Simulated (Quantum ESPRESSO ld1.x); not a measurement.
All-electron atom: neutral nobelium in [Rn] 5f13 7s2 7p1 (not the ground configuration). Calculated with ld1.x of Quantum ESPRESSO 7.5: Dirac Kohn-Sham, revPBE, spin-unpolarised, spherical densities, point nucleus; open shells are shared between the two j in proportion to 2j + 1.

Spin-orbit splittings of the eigenvalues, e(l+1/2) - e(l-1/2), with zeta = 2 splitting/(2l+1) and mean radii in bohr:

| shell | occ. | splitting (eV) | zeta (eV) | <r> j=l-1/2 | <r> j=l+1/2 |
|---|---|---|---|---|---|
| 2p | 6 | 6500 | 4333 | 0.03802 | 0.04974 |
| 3p | 6 | 1538 | 1025 | 0.1168 | 0.1377 |
| 3d | 10 | 289.9 | 116.0 | 0.1180 | 0.1240 |
| 4p | 6 | 421.3 | 280.8 | 0.2665 | 0.3060 |
| 4d | 10 | 73.68 | 29.47 | 0.2991 | 0.3103 |
| 4f | 14 | 20.71 | 5.917 | 0.2921 | 0.2974 |
| 5p | 6 | 110.9 | 73.95 | 0.5610 | 0.6435 |
| 5d | 10 | 16.26 | 6.506 | 0.6997 | 0.7275 |
| 5f | 13 | 2.447 | 0.6993 | 1.001 | 1.036 |
| 6p | 6 | 17.46 | 11.64 | 1.326 | 1.603 |
| 7p | 1 | 1.027 | 0.6847 | 4.467 | 5.575 |

The calculation behind this took 0.99 s on one thread (processor not recorded).
